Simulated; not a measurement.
C2H2ClF2NSi (`FC(F)[SiH]1N=C1Cl`). Total charge 0; spin multiplicity 1.

| atom | x (Å) | y (Å) | z (Å) |
| --- | --- | --- | --- |
| F1 | -1.268 | -1.449 | -0.506 |
| C2 | -0.364 | -1.297 | 0.493 |
| F3 | 0.552 | -2.305 | 0.396 |
| Si4 | 0.537 | 0.385 | 0.328 |
| N5 | -0.494 | 1.837 | 0.125 |
| C6 | 0.106 | 1.529 | -0.950 |
| Cl7 | 0.068 | 2.269 | -2.482 |
| H8 | -0.895 | -1.428 | 1.444 |
| H9 | 1.759 | 0.459 | 1.151 |

Q: List the harmonic frequencies (cm⁻¹, unscaled) at PBE0-D4/def2-TZVP. (Estimate.)

A: the program gave: 31, 75, 137, 281, 296, 311, 433, 495, 545, 579, 658, 749, 817, 1087, 1097, 1138, 1332, 1358, 1620, 2279, 3042.

Q: Is this a minimum?

A: Yes, all 21 modes are real.

Q: Give the ideal-gas thermochemistry at 298.15 K and 1 bar (rigid rotor, harmonic oscillator; point group C1, symmetry number 1).

A: Zero-point energy 109.8 kJ/mol; H(298) − E = 132.5 kJ/mol; entropy 378.6 J/(mol·K), of which translation 170.6, rotation 122.0, vibration 85.9; G(298) − E = 19.6 kJ/mol. Modes under 100 cm⁻¹ are hindered rotations or soft bends, so the harmonic entropy is rough.

Q: And at 400, 500, 600, 800 and 1000 K?

A: 
```json
{"T (K)": "400", "H − E (kJ/mol)": "145.0", "S (J/mol/K)": "414.6", "G − E (kJ/mol)": "-20.8"}
{"T (K)": "500", "H − E (kJ/mol)": "159.0", "S (J/mol/K)": "445.6", "G − E (kJ/mol)": "-63.9"}
{"T (K)": "600", "H − E (kJ/mol)": "174.1", "S (J/mol/K)": "473.2", "G − E (kJ/mol)": "-109.8"}
{"T (K)": "800", "H − E (kJ/mol)": "207.0", "S (J/mol/K)": "520.4", "G − E (kJ/mol)": "-209.3"}
{"T (K)": "1000", "H − E (kJ/mol)": "242.3", "S (J/mol/K)": "559.7", "G − E (kJ/mol)": "-317.5"}
```

Q: Rotational constants (cm⁻¹)?

A: 0.1245, 0.02952, 0.02729.

Wall-clock times of runs on this molecule (9 atoms): PBE0-D4/def2-TZVP relaxation, 66 s; PBE0-D4/def2-TZVP vibrational analysis, 3.6 min. They ran on 4 threads of Arm Neoverse V1. The hosts were shared, and the program was a development build.
